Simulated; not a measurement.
Reactions of CH$_{6}$FNSi (`N[SiH2]CF`).

Program: an electronic-structure code. Geometries: PBE0-D4/def2-TZVP. ΔE: electronic, gas phase. CCSD(T)/CBS is the MP2 limit (def2-TZVPP, def2-QZVPP) plus CCSD(T) − MP2 in def2-TZVPP, frozen cores. This one scheme is used for every species. Functionals use def2-TZVPP. Triplets are unrestricted, without spin–orbit coupling. Elements past krypton have def2 core potentials. For Br, I outer-core shells are correlated without core-valence functions, which leaves a few kJ/mol of doubt a bond. Scalar relativity is left out up to krypton. One conformer a species, not always the lowest.

```json
{"reaction": "`N[SiH2]CF` + NH₃ → `N[SiH2]N` + `CF`", "B2PLYP (kJ/mol)": "-82", "CCSD(T)/CBS(def2) (kJ/mol)": "-80"}
{"reaction": "`N[SiH2]CF` + CH₃OH → `CO[SiH2]CF` + NH₃", "B2PLYP (kJ/mol)": "-47", "CCSD(T)/CBS(def2) (kJ/mol)": "-46"}
{"reaction": "`N[SiH2]CF` + `FCOC(F)F` → `FCC(F)OC(F)F` + `N[SiH3]`", "B2PLYP (kJ/mol)": "4", "CCSD(T)/CBS(def2) (kJ/mol)": "2"}
{"reaction": "`N[SiH2]CF` → `[CH2]` (triplet) + `N[SiH2]F`", "B2PLYP (kJ/mol)": "198", "CCSD(T)/CBS(def2) (kJ/mol)": "205"}
{"reaction": "`N[SiH2]CF` + `OCO` → `N[SiH2]OCO` + `CF`", "B2PLYP (kJ/mol)": "-123", "CCSD(T)/CBS(def2) (kJ/mol)": "-122"}
{"reaction": "`N[SiH2]CF` + H₂ → `FC[SiH3]` + NH₃", "B2PLYP (kJ/mol)": "26", "CCSD(T)/CBS(def2) (kJ/mol)": "29"}
{"reaction": "`N[SiH2]CF` + `[SiH3]S` → `FCS[SiH3]` + `N[SiH3]`", "B2PLYP (kJ/mol)": "29", "CCSD(T)/CBS(def2) (kJ/mol)": "29"}
{"reaction": "`N[SiH2]CF` + `BS` → `N[SiH2]CBS` + H–F", "B2PLYP (kJ/mol)": "-124", "CCSD(T)/CBS(def2) (kJ/mol)": "-142"}
{"reaction": "`N[SiH2]CF` + HI → `FC[SiH2]I` + NH₃", "B2PLYP (kJ/mol)": "-33", "CCSD(T)/CBS(def2) (kJ/mol)": "-41"}
{"reaction": "`N[SiH2]CF` + HBr → `FC[SiH2]Br` + NH₃", "B2PLYP (kJ/mol)": "-46", "CCSD(T)/CBS(def2) (kJ/mol)": "-50"}
```

Largest T1 diagnostic: 0.015, for `BS`.

Wall times of runs on species here (2 to 13 atoms): PBE0-D4/def2-TZVPP single point (24 runs), 0.05 to 3.9 s each on 2 to 4 threads, plus one NVIDIA H100 GPU for one of the runs; PBE0-D4/def2-TZVP vibrational analysis (18 runs), 0.15 s to 2.3 min each on 2 to 4 threads. They ran on various AMD EPYC and Arm Neoverse processors (where recorded). Some hosts and some GPUs were shared, so the times are rough. The program was a development build.
